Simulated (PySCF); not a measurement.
CHO, charge +1, singlet, at a GFN2-xTB geometry (a state made from the parent by changing its charge). Base run: B3LYP/def2-SVPD run with PySCF.

The PySCF input:
```python
from pyscf import gto, scf, dft, solvent

mol = gto.Mole()
mol.atom = '''
    C    -0.00000000   -0.00000000   -0.50845958
    O     0.00000000    0.00000000    0.58212613
    H    -0.00000000   -0.00000000   -1.60625158
'''
mol.basis = 'def2-svpd'
mol.charge = 1
mol.verbose = 4
mol.build()

mf = dft.RKS(mol)
mf.xc = 'b3lyp'
mf.kernel()
```

Variants of this job, named by their change:

```tsv
change	ΔE vs base (kJ/mol)	HOMO-LUMO gap (eV)
base	0.00	12.38
model = SS(V)PE; solvent = dimethylsulfoxide	-320.4	12.52
model = IEF-PCM; solvent = dimethylsulfoxide; lebedev_order = 41	-328.7	12.52
model = IEF-PCM; solvent = toluene	-192.4	12.44
model = C-PCM; solvent = dimethylsulfoxide	-328.6	12.53
model = IEF-PCM; solvent = dichloromethane	-297.4	12.50
model = IEF-PCM; solvent = dimethylsulfoxide	-328.5	12.52
model = COSMO; solvent = dimethylsulfoxide	(withheld)	12.52
model = IEF-PCM; solvent = dimethylsulfoxide; vdw_scale = 1.4	-282.3	12.48
model = IEF-PCM; solvent = chloroform	-263.2	12.48
model = IEF-PCM; solvent = dimethylsulfoxide; lebedev_order = 11	(withheld)	12.52
model = IEF-PCM; solvent = dimethylsulfoxide; vdw_scale = 1.0	(withheld)	(withheld)
```

Problem. Some entries are withheld; supply them.

Solution. 
- model = COSMO; solvent = dimethylsulfoxide, ΔE vs base (kJ/mol): -325.1
- model = IEF-PCM; solvent = dimethylsulfoxide; lebedev_order = 11, ΔE vs base (kJ/mol): -327.8
- model = IEF-PCM; solvent = dimethylsulfoxide; vdw_scale = 1.0, ΔE vs base (kJ/mol): -397.1
- model = IEF-PCM; solvent = dimethylsulfoxide; vdw_scale = 1.0, HOMO-LUMO gap (eV): 12.57

The base is the gas phase, so ΔE is the electrostatic part of solvation at a fixed geometry, without cavity and dispersion terms.
